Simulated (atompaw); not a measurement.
Plane-wave convergence, PAW (atompaw) potential for dysprosium (Dy)

- Element: dysprosium (Dy)
- Generator: atompaw 4.2.0.5
- Type: PAW
- Functional: LDA (PW92)
- Relativity: scalar-relativistic
- Frozen core: [Kr] 4d10 5s2
- Valence charge: 18
- Reference configuration: 4f10 5p6 5d0 6s2 6p0
- Partial waves: 6s (bound): rc 3.00 bohr; 6s channel at 3.15 Ry: rc 3.00 bohr; 5p (bound): rc 2.60 bohr; 6p (bound, empty): rc 3.00 bohr; 5d (bound, empty): rc 3.00 bohr; 5d channel at 0.7 Ry: rc 3.00 bohr; 4f (bound): rc 0.75 bohr; 4f channel at 1.45 Ry: rc 0.75 bohr
- Local potential: troulliermartins scheme with l = 4 at 0.5 Ry, radius 2.45 bohr
- Core correction: smooth core density matched at 2.75 bohr
- Augmentation charge: sinc compensation charge, radius 2.50 bohr; PAW radius 3.00 bohr; waves and projectors: custom rrkj vanderbiltortho

The pseudo-atom Hamiltonian at the reference potential is diagonalised in spherical Bessel functions j_l(qr) that vanish at 20 bohr, with q² up to the cutoff. All-electron valence levels (Ry): 6s -0.2864, 5p -1.8727, 6p -0.0888, 5d -0.0981, 4f -0.2443.

Question: How do the lowest levels (Ry) of each channel move with the cutoff, and are there ghosts?

Answer:

```
cutoff (Ry)     s #1     s #2    s #3     p #1     p #2     d #1     d #2    d #3     f #1  Σ f·Δε (mRy)
          8  -2.6893  -0.2863  0.0032  -1.8319  -0.0887  -0.0938   0.0556  0.1605   0.0975        3657.7
         25  -2.8112  -0.2864  0.0032  -1.8726  -0.0887  -0.3775  -0.0981  0.0547   0.0975        3413.0
         50  -2.8120  -0.2864  0.0032  -1.8727  -0.0887  -0.4278  -0.0982  0.0547   0.0975        3412.8
        100  -2.8120  -0.2864  0.0032  -1.8727  -0.0887  -0.4280  -0.0982  0.0547   0.0975        3412.6
        180  -2.8120  -0.2864  0.0032  -1.8727  -0.0887  -0.4280  -0.0982  0.0547  -0.1312        1125.8
        400  -2.8120  -0.2864  0.0032  -1.8727  -0.0887  -0.4280  -0.0982  0.0547  -0.2438           0.0
```

Result: ghost states, extra bound levels that the all-electron valence spectrum of the same l lacks: s at -38.3 eV, d at -5.8 eV (a true bound ghost makes a file unfit for plane-wave use); 10 mRy is reached at over 300 Ry and 1 mRy at over 300 Ry.

Run time: the atompaw run behind this took 83 s on one thread (processor not recorded).
